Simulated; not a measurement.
System: SO₃, charge 0, singlet. SO3 (SMILES O=S(=O)=O).
B3LYP-D3(BJ)/def2-TZVP minimum from the program:
```xyz
4

O     -0.7068    -1.2388    -0.0328
S      0.0000     0.0000     0.0000
O     -0.7195     1.2319     0.0059
O      1.4264     0.0069     0.0269
```

Total energies in hartree. Open shells are spin-unrestricted; no spin-orbit coupling. Cores are frozen in correlated methods. No relativity.

```csv
species,HF/cc-pV(T+d)Z,CCSD(T)/cc-pV(T+d)Z,HF/cc-pV(Q+d)Z,CCSD(T)/cc-pV(Q+d)Z,CCSD(T)/cc-pV(D+d)Z,CCSDT(Q)/cc-pV(D+d)Z
1: SO3 (SMILES O=S(=O)=O),-622.16561,-623.08748,-622.18952,-623.18182,-622.76077,-622.76470
2: O (triplet),-74.81176,-74.97396,-74.81729,-74.99357,-74.90995,-74.91013
3: S (triplet),-397.50938,-397.65444,-397.51264,-397.66785,-397.60412,-397.60456
```

Q: Work out the enthalpy of formation at 298 K (by atomisation, with harmonic B3LYP-D3(BJ) thermal terms and the atoms' measured values of the G2/97 table; no spin-orbit terms) in kJ/mol: take Hartree-Fock from cc-pV(Q+d)Z, extrapolate the CCSD(T) correlation energy as X^-3 (X = 3, 4), and add CCSDT(Q) - CCSD(T) in cc-pV(D+d)Z. The further terms named in the bracket sum to +0.39681 hartree. 1 hartree = 2625.5 kJ/mol.

A: 
Species 1: correlation (64·(-0.99230) - 27·(-0.92187))/37 = -1.04369; step -0.00393; E1 = -622.18952 + (-1.04369) + (-0.00393) = -623.23714
Species 2: correlation (64·(-0.17628) - 27·(-0.16220))/37 = -0.18655; step -0.00018; E2 = -74.81729 + (-0.18655) + (-0.00018) = -75.00402
Species 3: correlation (64·(-0.15521) - 27·(-0.14506))/37 = -0.16262; step -0.00044; E3 = -397.51264 + (-0.16262) + (-0.00044) = -397.67570
+1·E1 -3·E2 -1·E3 +0.39681 = -0.15257 hartree = -400.6 kJ/mol. Measured: -94.6 kcal/mol, -395.7 kJ/mol (CRC Handbook, as tabulated in the package chemicals); atomic spin-orbit terms, which the calculations lack, would raise the computed values. The composite differs from it by -4.9 kJ/mol; core, relativistic and spin-orbit terms are not in it.
